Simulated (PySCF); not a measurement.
Geometry:
```csv
atom,x (Å),y (Å),z (Å)
Co1,-0.024,-0.045,-0.296
C2,0.224,0.215,1.662
O3,-0.322,-0.403,2.522
H4,0.947,1.032,1.928
C5,-0.231,-0.203,-2.082
O6,-0.365,-0.299,-3.207
C7,1.747,-0.262,-0.319
O8,2.879,-0.403,-0.317
C9,-0.777,1.567,-0.191
O10,-1.261,2.597,-0.115
C11,-1.035,-1.485,0.102
O12,-1.668,-2.392,0.363
```

Geometry: PBE0-D3(BJ)/def2-SVP; GIAO absolute shieldings from PySCF 2.14.0 with density-fitted response routines, gas phase, non-relativistic, averaged over equivalent atoms.

At PBE/pcSseg-1 (pcSseg-2 on Co) (248 basis functions, 3 min wall time on 1 thread of an Arm Neoverse V1, shared host):
| atoms | σ (ppm) |
| --- | --- |
| Co1 | -2528.2 |
| C2 | -50.5 |
| C5/C7/C9/C11 | -22.3 |
| O3 | -471.4 |
| O6/O8/O10/O12 | -69.8 |
| H4 | 18.52 |

Predict the values at PBE0/pcSseg-1 (pcSseg-2 on Co) on the same geometry.

Answers


```tsv
atoms	σ at PBE0/pcSseg-1 (pcSseg-2 on Co)	change
Co1	-3649.7	-1121.5
C2	-55.4	-4.9
C5/C7/C9/C11	-32.1	-9.8
O3	-541.3	-69.9
O6/O8/O10/O12	-82.7	-12.9
H4	18.50	-0.02
```

The largest change is at Co1 (Co bonded to 5 C). Cost: 248 basis functions, 83 s wall time on 1 thread of an Arm Neoverse V1, shared host.

The averaged O atoms aren't alike in the static structure (σ from -94 to -58 ppm); the average presumes fast exchange among these sites.
